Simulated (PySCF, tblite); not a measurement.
Isomers of C4H10ClNSi2. All values are computed: GFN2-xTB (tblite) harmonic vibrations without scaling, gas phase. Against measured fundamentals such values can be off by several per cent, at times by over 20. Modes of hydrogen on silicon can be 10 to 20 % off. One conformer each.

Electronic energies: PBE0/pcSseg-1 single points on the GFN2-xTB geometries (PySCF, gas phase).

```csv
SMILES,"electronic energy, lowest = 0 (kcal/mol)"
N#CC[Si@@H](Cl)CC[SiH3],0.0
C[Si@@H](CC#N)[SiH2]CCl,24.9
N#C[SiH2][SiH2]CCCCl,30.9
```

Task: How do GFN2-xTB zero-point energies change the relative energies?

Result: 
| SMILES | ZPE (kcal/mol) | of it from modes above 1550 cm⁻¹ | electronic (kcal/mol) | with ZPE, lowest = 0 (kcal/mol) | lowest mode (cm⁻¹) | rings |
| --- | --- | --- | --- | --- | --- | --- |
| N#CC[Si@@H](Cl)CC[SiH3] | 78.1 | 41.9 | 0.0 | 0.0 | 29 | 0 |
| C[Si@@H](CC#N)[SiH2]CCl | 78.3 | 42.9 | 24.9 | 25.1 | 24 | 0 |
| N#C[SiH2][SiH2]CCCCl | 78.2 | 41.6 | 30.9 | 30.9 | 14 | 0 |

The zero-point energies span 0.2 kcal/mol, from `N#CC[Si@@H](Cl)CC[SiH3]` to `C[Si@@H](CC#N)[SiH2]CCl`. The order is unchanged.

Task: And how do the electronic energies of GFN2-xTB itself compare?

Result: `N#CC[Si@@H](Cl)CC[SiH3]` 0.0; `C[Si@@H](CC#N)[SiH2]CCl` 37.4; `N#C[SiH2][SiH2]CCCCl` 39.3 kcal/mol, lowest = 0. Against the energies above, taken from the same isomer `N#CC[Si@@H](Cl)CC[SiH3]`, the largest difference is 12.5 kcal/mol.

Wall time of the runs with 18 atoms in the input: PBE0/pcSseg-1 NMR shielding in PySCF (3 runs), 57 to 93 s each. They ran on one thread of various AMD EPYC and Arm Neoverse processors. The times give a sense of scale. The hosts were shared with other jobs.
